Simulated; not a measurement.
`Fc1c(F)c(F)c(F)c(F)c1F`, relaxed with RKS PBE0-D4/def2-TZVP in the Gaussian-basis code of the program from a PBE-D4/def2-SVP geometry. The force threshold is 0.005 eV/Å; the program also tests the step.

The species carries charge 0 and has multiplicity 1.

Start:

```xyz
12

F     2.603   -0.789    0.323
C     1.336   -0.405    0.166
C     0.859   -0.063   -1.111
F     1.674   -0.122   -2.165
C    -0.477    0.344   -1.277
F    -0.930    0.669   -2.488
C    -1.336    0.404   -0.166
F    -2.603    0.788   -0.325
C    -0.858    0.063    1.111
F    -1.673    0.122    2.166
C     0.477   -0.344    1.277
F     0.929   -0.669    2.489
```

| step | energy (eV) | largest force (eV/Å) | largest move (Å) |
| --- | --- | --- | --- |
| 1 | -22508.2251 | 0.623 | 0.000 |
| 2 | -22508.3028 | 0.203 | 0.023 |
| 3 | -22508.3096 | 0.004 | 0.009 |

End:

```xyz
12

F     2.573   -0.780    0.320
C     1.317   -0.399    0.164
C     0.847   -0.061   -1.095
F     1.654   -0.120   -2.140
C    -0.470    0.338   -1.259
F    -0.919    0.660   -2.460
C    -1.317    0.399   -0.164
F    -2.573    0.780   -0.320
C    -0.847    0.061    1.095
F    -1.654    0.120    2.140
C     0.470   -0.338    1.259
F     0.919   -0.660    2.460
```

Run time 8 s (2 threads of an AMD EPYC 7R13 on a shared host and a share of an NVIDIA H100 80 GB); peak host memory 1 GiB.
